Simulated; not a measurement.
Isoelectronic series with 33 electrons, each ion in its NIST ground configuration. Method: Dirac Kohn-Sham, PBE, spin-unpolarised, spherical densities, point nucleus; open shells are shared between the two j in proportion to 2j + 1; computed with a radial shooting solver on a logarithmic mesh with Libxc functionals. Total energies (hartree) and mean radii <r> (bohr):

\begin{tabular}{lrrrrr}
ion & configuration & E (hartree) & 4p3/2 & 4p1/2 & 4s1/2 \\ \hline
As & [Ar] 3d10 4s2 4p3 & -2260.92798 & 2.573 & 2.519 & 1.940 \\
Sr5+ & [Ar] 3d10 4s2 4p3 & -3172.82819 & 1.407 & 1.384 & 1.272 \\
Tc10+ & [Ar] 3d10 4s2 4p3 & -4255.76015 & 1.034 & 1.016 & 0.9705 \\
Cd15+ & [Ar] 3d10 4s2 4p3 & -5513.01268 & 0.8280 & 0.8105 & 0.7895 \\
I20+ & [Ar] 3d10 4s2 4p3 & -6949.16030 & 0.6932 & 0.6760 & 0.6662 \\
Ce25+ & [Ar] 3d10 4s2 4p3 & -8569.8689 & 0.5972 & 0.5796 & 0.5760 \\
Eu30+ & [Ar] 3d10 4s2 4p3 & -10381.9862 & 0.5248 & 0.5067 & 0.5066 \\
Er35+ & [Ar] 3d10 4s2 4p3 & -12393.7387 & 0.4681 & 0.4492 & 0.4513 \\
Ta40+ & [Ar] 3d10 4s2 4p3 & -14615.0218 & 0.4223 & 0.4025 & 0.4060 \\
Pt45+ & [Ar] 3d10 4s2 4p3 & -17057.8050 & 0.3845 & 0.3637 & 0.3680 \\
Bi50+ & [Ar] 3d10 4s2 4p3 & -19736.7019 & 0.3527 & 0.3308 & 0.3357 \\
Ra55+ & [Ar] 3d10 4s2 4p3 & -22669.7822 & 0.3256 & 0.3024 & 0.3076 \\
Np60+ & [Ar] 3d10 4s2 4p3 & -25879.7680 & 0.3022 & 0.2775 & 0.2829 \\
Cf65+ & [Ar] 3d10 4s2 4p3 & -29395.8539 & 0.2817 & 0.2555 & 0.2610 \\
Lr70+ & [Ar] 3d10 4s2 4p3 & -33256.6091 & 0.2636 & 0.2356 & 0.2412 \\
\end{tabular}

Cost: 15 timed runs behind this took 0.11 to 0.13 s of wall time each (median 0.12 s), on one thread (processor not recorded).
